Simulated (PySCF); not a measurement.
Delta-SCF ions had no search for a lower state. Excitations are Tamm–Dancoff values on a coarser integration grid. The basis has no diffuse functions, so Rydberg states are missing or too high.

## dimethyldihydropyrene, open cyclophanediene form `Cc1c2cccc1ccc1cccc(cc2)c1C` (charge 0, multiplicity 1)

The geometry is the syn isomer: the two benzene rings lie face to face, with both methyl groups at the same end. The usual photoswitch, trans-dimethyldihydropyrene, opens to the anti isomer instead, to which these values don't apply.

The numbers are results of PySCF with CAM-B3LYP-D3(BJ)/def2-SVP // PBE0-D3(BJ)/def2-SVP, not measurements.

```yaml
HOMO: -7.15 eV
dipole_moment: 0.54 D
LUMO: 0.49 eV
HOMO–LUMO gap: 7.64 eV
S1 excitation (TDA): 4.65 eV
S1 oscillator strength: 0.000
T1 excitation (TDA): 3.33 eV
S1–T1 gap (TDA): 1.33 eV
vertical ionisation energy (Delta-SCF): 7.62 eV
total_energy: -694.5954 Ha
cost: very roughly 40 core-minutes
```

Bonds (Å): C1–C2 1.498, C1–H19 1.097, C1–H20 1.097, C1–H21 1.104, C2–C3 1.411, C2–C7 1.411, C3–C4 1.398, C3–C16 1.495, C4–C5 1.393, C4–H22 1.093, C5–C6 1.393, C5–H23 1.092, C6–C7 1.398, C6–H24 1.093, C7–C8 1.495, C8–C9 1.351, C8–H25 1.096, C9–C10 1.495, C9–H26 1.096, C10–C11 1.398, C10–C17 1.411, C11–C12 1.393, C11–H27 1.093, C12–C13 1.393, C12–H28 1.092, C13–C14 1.398, C13–H29 1.093, C14–C15 1.495, C14–C17 1.411, C15–C16 1.351, C15–H30 1.096, C16–H31 1.096, C17–C18 1.498, C18–H32 1.104, C18–H33 1.097, C18–H34 1.097. Bond angles (°): C2–C1–H19 112.8, C2–C1–H20 112.8, C2–C1–H21 107.5, H19–C1–H20 109.5, H19–C1–H21 106.9, H20–C1–H21 106.9, C1–C2–C3 120.9, C1–C2–C7 120.8, C3–C2–C7 118.3, C2–C3–C4 119.1, C2–C3–C16 119.3, C4–C3–C16 119.4, C3–C4–C5 120.6, C3–C4–H22 119.2, C5–C4–H22 120.1, C4–C5–C6 119.1, C4–C5–H23 120.2, C6–C5–H23 120.2, C5–C6–C7 120.6, C5–C6–H24 120.1, C7–C6–H24 119.2, C2–C7–C6 119.1, C2–C7–C8 119.2, C6–C7–C8 119.4, C7–C8–C9 119.2, C7–C8–H25 121.3, C9–C8–H25 119.4, C8–C9–C10 119.2, C8–C9–H26 119.4, C10–C9–H26 121.3, C9–C10–C11 119.4, C9–C10–C17 119.3, C11–C10–C17 119.1, C10–C11–C12 120.6, C10–C11–H27 119.2, C12–C11–H27 120.1, C11–C12–C13 119.1, C11–C12–H28 120.2, C13–C12–H28 120.2, C12–C13–C14 120.6, C12–C13–H29 120.1, C14–C13–H29 119.2, C13–C14–C15 119.4, C13–C14–C17 119.1, C15–C14–C17 119.2, C14–C15–C16 119.2, C14–C15–H30 121.3, C16–C15–H30 119.4, C3–C16–C15 119.2, C3–C16–H31 121.3, C15–C16–H31 119.4, C10–C17–C14 118.3, C10–C17–C18 120.9, C14–C17–C18 120.8, C17–C18–H32 107.5, C17–C18–H33 112.8, C17–C18–H34 112.8, H32–C18–H33 106.9, H32–C18–H34 106.9, H33–C18–H34 109.5.
